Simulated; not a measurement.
Species: B2+. Configuration: [He] 2s0.75 3s0.25 (fractional occupations, a model configuration).

Method: scalar-relativistic Kohn-Sham, LDA (Slater exchange, VWN5 correlation), spin-polarised, spherical densities, finite nucleus; open shells are filled with parallel spins first; Fermi nuclear charge, rms radius 2.406 fm; computed with a radial shooting solver on a logarithmic mesh with Libxc functionals.

Energy parts (hartree):
| part | energy |
|---|---|
| total | -22.94402 |
| kinetic | 22.83320 |
| electron-nucleus | -50.15015 |
| Hartree | 7.27081 |
| exchange-correlation | -2.89788 |

Orbitals (lengths in bohr, moments of r in powers of bohr):
orbital,occ.,eigenvalue (hartree),<r^2>
1s up,1,-7.79340,0.1482
1s down,1,-7.76891,0.1475
2s up,0.75,-1.23510,3.062
2s down,0,-1.12060,3.227
3s up,0.25,-0.43638,19.20
3s down,0,-0.40405,20.98

The highest occupied level is 3s up at -11.875 eV. The configuration is held as typed, so some empty levels lie below it. The spin density at the nucleus is 2.065 e/bohr^3 (1s 0.020, 2s 1.904, 3s 0.142). The density falls to 0.001 e/bohr^3 at r = 2.97 bohr. Summed over all electrons, <r^2> = 7.391 bohr^2, which gives a Langevin (diamagnetic) susceptibility term of -5.85 x 10^-6 cm^3/mol. Spin moment in Bohr magnetons: 1.

Time and hardware: the run behind this needed 0.04 s on one thread (processor not recorded).
